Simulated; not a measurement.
Results of a calculation; reference values are marked as such.
The curium ion Cm6+, 90 electrons, occupied as [Rn] 5f4. Level of theory: Dirac Kohn-Sham, LB94 model potential, spin-unpolarised, spherical densities, finite nucleus; open shells fill j = l - 1/2 first; Fermi nuclear charge, rms radius 5.8153 fm (a radial shooting solver on a logarithmic mesh with Libxc functionals).

Radial electron density D(r) = 4 pi r^2 rho(r):

r (bohr)   D(r) (e/bohr)
0.0009349          26.67
0.001247           38.06
0.001663           53.15
0.002218           72.18
0.002982           95.18
0.003977           118.7
0.005305           139.3
0.007132           151.7
0.009513           151.2
0.01269            140.9
0.01692            133.4
0.02275            145.1
0.03035            173.4
0.04047            188.0
0.05441            167.6
0.07258            153.2
0.0968             177.5
0.1291             173.6
0.1736             123.2
0.2315             126.2
0.3088             127.1
0.4151             71.17
0.5537             46.53
0.7385             38.03
0.985              22.31
1.324              12.82
1.766              5.786
2.356              1.224
3.167            0.07983
4.224           0.001305

D(r) has 4 maxima, at r = 0.00811, 0.0395, 0.111, 0.272 bohr, and minima at 0.0169, 0.0697, 0.196 bohr, inside which lie 2.09, 10.88, 30.29 electrons.

The run behind this took 0.25 s of wall time on one thread (processor not recorded).
